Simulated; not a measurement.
Species: Th I. Configuration: [Rn] 5f1 6d2 7s1 (not the ground configuration).

All-electron calculation, scalar-relativistic Kohn-Sham, PBE, spin-polarised, spherical densities, finite nucleus; open shells are filled with parallel spins first (spin-orbit coupling, left out, can overturn this in heavy ions); Fermi nuclear charge, rms radius 5.7848 fm. Program: a radial shooting solver on a logarithmic mesh with Libxc functionals.

Energy parts (eV):
| part | energy |
|---|---|
| total | -719290.60 |
| kinetic | 837475.87 |
| electron-nucleus | -1813536.11 |
| Hartree | 269111.74 |
| exchange-correlation | -12342.11 |

Orbitals (lengths in bohr, moments of r in powers of bohr; r(max) is where P^2 peaks; r(90%) holds 90 % of the orbital's charge):
orbital,occ.,eigenvalue (eV),r(90%),<r>,r(max)
1s up,1,-109905.2,0.0261,0.01410,0.008453
1s down,1,-109905.2,0.0261,0.01410,0.008453
2s up,1,-20378.65,0.0924,0.05924,0.04996
2s down,1,-20378.62,0.0924,0.05924,0.04996
2p up,3,-17065.74,0.0897,0.05487,0.04243
2p down,3,-17065.72,0.0897,0.05487,0.04243
3s up,1,-5103.823,0.224,0.1528,0.1412
3s down,1,-5103.753,0.224,0.1528,0.1412
3p up,3,-4178.217,0.234,0.1565,0.1434
3p down,3,-4178.145,0.234,0.1565,0.1434
3d up,5,-3344.889,0.220,0.1422,0.1171
3d down,5,-3344.826,0.220,0.1422,0.1171
4s up,1,-1279.189,0.475,0.3318,0.3150
4s down,1,-1279.128,0.475,0.3318,0.3150
4p up,3,-976.3663,0.515,0.3565,0.3356
4p down,3,-976.3130,0.515,0.3565,0.3356
4d up,5,-661.3536,0.549,0.3707,0.3390
4d down,5,-661.2944,0.549,0.3707,0.3390
4f up,7,-324.0782,0.576,0.3703,0.2963
4f down,7,-323.9954,0.576,0.3702,0.2963
5s up,1,-277.6849,0.986,0.6981,0.6601
5s down,1,-277.4084,0.985,0.6978,0.6600
5p up,3,-185.5352,1.12,0.7859,0.7330
5p down,3,-185.1768,1.12,0.7854,0.7328
5d up,5,-86.1503,1.36,0.9325,0.8353
5d down,5,-85.6810,1.36,0.9313,0.8347
5f up,1,-0.7435,3.31,1.897,1.179
6s up,1,-42.5660,2.21,1.557,1.423
6s down,1,-41.7218,2.20,1.550,1.420
6p up,3,-20.9351,2.79,1.930,1.704
6p down,3,-19.8240,2.76,1.912,1.695
6d up,2,-2.3710,5.47,3.473,2.606
7s up,1,-4.1816,6.14,4.210,3.644

The highest occupied level is 5f up at -0.743 eV. Summed over all electrons, <r^2> = 104.8 bohr^2, which gives a Langevin (diamagnetic) susceptibility term of -83 x 10^-6 cm^3/mol. Spin moment in Bohr magnetons: 4. The density falls to 0.001 e/bohr^3 at r = 5.31 bohr.

Run time: the run behind this took 0.32 s (wall time) on one thread of Arm Neoverse V2. The host was shared with other jobs.
